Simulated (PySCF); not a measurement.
An unknown shows these calculated signals:

1H NMR (300 MHz, computed): δ 9.55 (s, 1H), 4.74 (s, 3H).

13C{1H} NMR (computed): δ 179.0 (C), 168.5 (C), 156.0 (CH).

PySCF 2.14 calculation with structure optimised with GFN2-xTB and PBE0/pcSseg-1 with gauge-including orbitals; no solvent model, one conformer, equivalent nuclei averaged, relativity neglected.

δ = σ(ref) − σ, references computed at the same level: 1H (σ = 31.72 ppm) and 13C (σ = 186.93 ppm) vs TMS.

Problem. Which of these does the molecule contain: a heteroaromatic ring, a Si–H bond, an ester, a C≡C triple bond, a methoxy group?

Solution. 
- A heteroaromatic ring: yes.
- A Si–H bond: yes (δH 4.74 (s)).
- An ester: no.
- A C≡C triple bond: no.
- A methoxy group: no.

The data belong to `c1nnc([SiH3])nc1Cl`, C₃H₄ClN₃Si; they needn't prove each group on their own.

Carbon signals by region: 2 in the far downfield region (above 160 ppm), 1 in the sp2 and nitrile region (100–160 ppm). Above 160 ppm: 179.0, substituted aromatic carbon next to a ring nitrogen, 168.5, aromatic carbon bearing chlorine.

Carbons that carry Cl, above all several Cl atoms, come out too deshielded, partly because spin–orbit coupling is missing. Shifts are as computed. Against solution values, carbons near 30 ppm lie about +3 ppm off and those near 130 ppm about +5 ppm; carbons on Cl a further +6 ppm. Of 1211 compounds with measured shifts, 218 miss one by over three times the rms of a fit or turn the order of signals round; such compounds aren't used in these exercises. Multiplicities follow the n + 1 count of equivalent neighbours, as no J values were calculated; m marks all less simple cases, F and P coupling included.

Cost: the PBE0/pcSseg-1 NMR shielding run behind this (12 atoms in its input) took 20 s of wall time on one thread (processor not recorded).
